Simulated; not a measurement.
The gradient vanishes at this geometry of [Zn(SH)]+ (point group Cs).

```xyz
3

Zn    -0.8724    -0.9902    -0.7129
S     -0.0164     0.8341    -0.0129
H      0.8887     0.1560     0.7259
```
Charge +1, spin multiplicity 1.

A frequency calculation with r2SCANh/def2-TZVP, unrestricted follows. What does it show?

Minimum. Modes (cm⁻¹): 412, 702, 2661. No other multiplicity that converged ends lower. At this point <S²> = 0.00.
